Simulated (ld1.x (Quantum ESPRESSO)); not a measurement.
**Scattering properties, RRKJ potential for fermium (Fm)**

```json
{"Element": "fermium", "Generator": "ld1.x (Quantum ESPRESSO) 7.5", "Type": "norm-conserving RRKJ (Kleinman–Bylander form)", "Functional": "revPBE", "Relativity": "scalar-relativistic", "Frozen core": "[Xe] 4f14 5d10 5f11", "Valence charge": "11", "Reference configuration": "6s2 6p6 6d1 7s0 7p0 (charge +2)", "Partial waves": "6s (bound): rc 2.25 bohr; 6d (bound): rc 2.20 bohr; 6p (bound): rc 2.00 bohr", "Local potential": "the p channel", "Core correction": "none"}
```

The phase is arctan(r·u′/u) with u = r·R(r), unwrapped; energies in Ry, scanned from -8 to 5 Ry. A pole is an energy at which the radial function vanishes at the test radius. The pseudo phase is shifted by a multiple of π to meet the all-electron one at the reference energy, and phase errors are pseudo minus all-electron; the curves can meet again beyond the range given. Levels narrower than the energy grid can be missing from the lists of poles.

```json
{"channel": "s", "radius (bohr)": "2.46", "reference energy (Ry)": "-5.79", "poles, all-electron": "-5.68, 3.31", "poles, pseudo": "-5.68, 1.20", "unbroken range about the reference energy with phases within 0.05 rad": "below -2.7", "phase error 1 Ry above the reference energy (rad)": "-0.005"}
{"channel": "p", "radius (bohr)": "2.46", "reference energy (Ry)": "-3.13", "poles, all-electron": "-2.65", "poles, pseudo": "-2.65, 4.85", "unbroken range about the reference energy with phases within 0.05 rad": "below 0.0", "phase error 1 Ry above the reference energy (rad)": "-0.003"}
{"channel": "d", "radius (bohr)": "2.46", "reference energy (Ry)": "-1.06", "poles, all-electron": "0.66", "poles, pseudo": "0.64", "unbroken range about the reference energy with phases within 0.05 rad": "below 3.2", "phase error 1 Ry above the reference energy (rad)": "-0.002"}
```

Phases in the p channel:

| E (Ry) | all-electron | pseudo |
| --- | --- | --- |
| -8.00 | 1.399 | 1.399 |
| -7.76 | 1.395 | 1.395 |
| -7.52 | 1.390 | 1.390 |
| -7.28 | 1.385 | 1.385 |
| -7.04 | 1.380 | 1.380 |
| -6.80 | 1.374 | 1.374 |
| -6.56 | 1.368 | 1.367 |
| -6.32 | 1.360 | 1.360 |
| -6.08 | 1.352 | 1.351 |
| -5.84 | 1.342 | 1.342 |
| -5.60 | 1.331 | 1.330 |
| -5.36 | 1.318 | 1.317 |
| -5.12 | 1.301 | 1.300 |
| -4.88 | 1.280 | 1.279 |
| -4.64 | 1.252 | 1.250 |
| -4.40 | 1.212 | 1.210 |
| -4.16 | 1.149 | 1.146 |
| -3.92 | 1.032 | 1.029 |
| -3.68 | 0.750 | 0.744 |
| -3.44 | -0.173 | -0.180 |
| -3.20 | -1.128 | -1.128 |
| -2.96 | -1.424 | -1.424 |
| -2.72 | -1.546 | -1.547 |
| -2.48 | -1.615 | -1.616 |
| -2.24 | -1.661 | -1.663 |
| -2.00 | -1.696 | -1.700 |
| -1.76 | -1.726 | -1.731 |
| -1.52 | -1.754 | -1.760 |
| -1.28 | -1.780 | -1.790 |
| -1.04 | -1.808 | -1.820 |
| -0.80 | -1.838 | -1.855 |
| -0.56 | -1.872 | -1.895 |
| -0.32 | -1.912 | -1.944 |
| -0.08 | -1.961 | -2.007 |
| 0.16 | -2.023 | -2.092 |
| 0.40 | -2.105 | -2.216 |
| 0.64 | -2.220 | -2.405 |
| 0.88 | -2.388 | -2.704 |
| 1.12 | -2.641 | -3.139 |
| 1.36 | -3.002 | -3.602 |
| 1.60 | -3.422 | -3.945 |
| 1.84 | -3.780 | -4.163 |
| 2.08 | -4.029 | -4.302 |
| 2.32 | -4.193 | -4.396 |
| 2.56 | -4.306 | -4.464 |
| 2.80 | -4.386 | -4.514 |
| 3.04 | -4.445 | -4.554 |
| 3.28 | -4.491 | -4.586 |
| 3.52 | -4.527 | -4.613 |
| 3.76 | -4.557 | -4.636 |
| 4.00 | -4.582 | -4.656 |
| 4.24 | -4.603 | -4.673 |
| 4.48 | -4.622 | -4.690 |
| 4.72 | -4.638 | -4.705 |
| 4.96 | -4.653 | -4.719 |

Timing: the calculation behind this needed 2.6 s of wall time on one thread (processor not recorded).
